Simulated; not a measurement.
Al2(mu-OH)2(H)4 (Al2H6O2), SMILES [OH][AlH2].[OH][AlH2] (of the two monomers; the molecule is their bridged dimer), neutral, multiplicity 1.

The structure is a stationary point at TPSSh-D3(BJ)/def2-SVP. The geometry has at least one imaginary mode, so it is a saddle point at that level. The isomer is the one that the SMILES or the coordinates give; other isomers of the formula were not compared.

Two levels are set side by side: PBE/def2-SVPD and PBE0/def2-SVPD. Energy differences of separate SCF runs at the same geometry; the states with an electron removed or added have multiplicity 2 and 2. Differences are taken from unrounded values.

| quantity | PBE0 |
|---|---|
| vertical ionisation energy (eV) | 9.59 |
| vertical singlet–triplet gap (eV) | 5.71 |

**Question.** What does PBE give, and how far is it from PBE0? (The exact figures need the calculation; the answer reports its results.)

**Answer.** 
| quantity | PBE | PBE minus PBE0 |
|---|---|---|
| vertical ionisation energy (eV) | 9.03 | -0.55 |
| vertical singlet–triplet gap (eV) | 4.93 | -0.79 |
